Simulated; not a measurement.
Calculated with an electronic-structure code (gas phase, PBE0-D4/def2-TZVP geometries, no zero-point term in ΔE). CCSD(T)/CBS adds triple-zeta CCSD(T) − MP2 to the extrapolated MP2 energy (def2 sets, frozen cores). This one scheme is used for every species. For Ge outer-core shells are correlated without core-valence functions, which leaves a few kJ/mol of doubt a bond. Scalar relativity is left out up to krypton. Each species was taken in one conformer, which may not be the lowest.

Reaction (ligand exchange at a Ge–O bond): `[OH][Ge]([F])([F])[F]` + `N=C=O` → `O=C=[N][Ge]([F])([F])[F]` + H₂O

`[OH][Ge]([F])([F])[F]`:

Z-matrix (Å, degrees):
```
Ge
F 1 1.694
F 1 1.703 2 108.5
O 1 1.728 2 108.1 3 122.5
F 1 1.704 2 108.6 3 -115.0
H 4 0.962 1 113.9 2 179.0
```

`N=C=O`:

```xyz
4

N     0.705   -0.054   -0.293
C    -0.282   -0.017    0.402
O    -1.144   -0.008    1.179
H     0.721    0.079   -1.289
```

`O=C=[N][Ge]([F])([F])[F]`:

Cartesian coordinates in Å:
```
O 0.152 2.381 1.729
C 0.013 1.321 1.291
N -0.157 0.184 0.918
Ge -0.031 -0.728 -0.601
F -0.451 -2.344 -0.313
F 1.547 -0.697 -1.230
F -1.073 -0.117 -1.796
```

H₂O:

```xyz
3

O     0.319   -0.189    0.118
H    -0.054    0.614    0.488
H    -0.265   -0.425   -0.606
```

```json
{"species": "`[OH][Ge]([F])([F])[F]`", "CCSD(T)/CBS(def2) energy (Eh)": "-2451.40975"}
{"species": "`N=C=O`", "CCSD(T)/CBS(def2) energy (Eh)": "-168.51995"}
{"species": "`O=C=[N][Ge]([F])([F])[F]`", "CCSD(T)/CBS(def2) energy (Eh)": "-2543.55233"}
{"species": "H₂O", "CCSD(T)/CBS(def2) energy (Eh)": "-76.37941"}
```

Task: Work out ΔE.

Result: ΔE = (-2543.55233) + (-76.37941) − (-2451.40975) − (-168.51995) = -0.00204 Eh = -5.4 kJ/mol.

Largest T1 diagnostic among the species: 0.018.

At CCSD(T), def2-SVP lies +5.0 kJ/mol from the extrapolated value and def2-TZVPP +1.6 kJ/mol. Leaving LDA and LC-ωPBE aside and taking each functional with its dispersion term where it has one, the values, not all of them listed here, spread over 8.5 kJ/mol, from BHLYP-D4 to r2SCAN-D4. From BLYP to BHLYP (50 % exact exchange), in def2-TZVPP and without D4, ΔE moves by −9.5 kJ/mol.

Wall-clock times of runs on species here (3 to 7 atoms): PBE0-D4/def2-TZVPP single point (4 runs), 0.2 to 2.1 s each; BHLYP-D4/def2-TZVPP single point (4 runs), 0.25 to 2.4 s each; CCSD(T)/def2-SVP single point (4 runs), 0.15 to 9 s each; r2SCAN-D4/def2-TZVPP single point (4 runs), 0.45 to 2.9 s each; PBE0-D4/def2-TZVP vibrational analysis (4 runs), 0.8 s to 1.7 min each; CCSD(T)/def2-TZVPP single point (4 runs), 0.3 s to 2.9 min each. They ran on 2 to 4 threads of Arm Neoverse V1 or Intel Xeon Platinum 8488C (where recorded). Some hosts were shared, and the program was a development build.
